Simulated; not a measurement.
Ideal-gas functions of C$_{2}$H$_{2}$F$_{4}$O (`FC(F)OC(F)F`) at 800 K and 1 bar, from a frequency run at PBE0-D4/def2-TZVP.

Molar mass 118.03 g/mol, point group Cs (symmetry number 1), electronic degeneracy 1, moments of inertia 95.177, 300.575, 379.17 u Å². Harmonic wavenumbers (cm⁻¹, unscaled): 29, 67, 249, 373, 400, 547, 609, 647, 748, 1114, 1143, 1166, 1176, 1183, 1231, 1374, 1388, 1393, 1454, 3065, 3076.

Use S(trans) = R[1.5 ln M + 2.5 ln T − 1.1517]; rotational temperatures θ = 24.2544 K / I; S(rot) = R[ln(√π/σ · √(T³/θAθBθC)) + 1.5]; for each mode x = 1.438777 ν̃/T, S = R[x/(eˣ − 1) − ln(1 − e⁻ˣ)] and H = RT x/(eˣ − 1); 1 cm⁻¹ = 0.0119627 kJ/mol; R = 8.31446 J/(mol·K).

Task: By hand: the entropy, in J/(mol·K).

Result: Translation 188.9. Rotation: θ = 0.2548, 0.0807, 0.064 K, giving 128.2. Vibration, mode by mode: 32.87, 25.91, 15.06, 11.79, 11.23, 8.78, 7.96, 7.51, 6.45, 3.80, 3.65, 3.53, 3.48, 3.45, 3.22, 2.63, 2.58, 2.56, 2.35, 0.22, 0.22, in all 159.2. Electronic 0.0. Sum 476.3 J/(mol·K).

Task: By hand: H − E and G − E in kJ/mol, counted from the electronic energy.

Result: Zero-point energy ½ × 22432 × 0.0119627 = 134.2; thermal vibration 59.3; translation, rotation and pV give 4 RT = 26.6. H − E = 220.1 kJ/mol, and G − E = 220.1 − 800 × 476.3/1000 = -160.9 kJ/mol.

Vibration gives 33 % of the entropy, 58.8 J/(mol·K) of it from the modes under 150 cm⁻¹: soft modes count most, and the harmonic formula is weakest for them. The sum counts one conformer and one mirror image; others add a mixing term.

Wall-clock times of runs on this molecule (9 atoms): PBE0-D4/def2-TZVP relaxation, 31 s; PBE0-D4/def2-TZVP vibrational analysis, 2.3 min. They ran on 4 threads of Arm Neoverse V1. The hosts were shared, so the times are rough. The program was a development build.
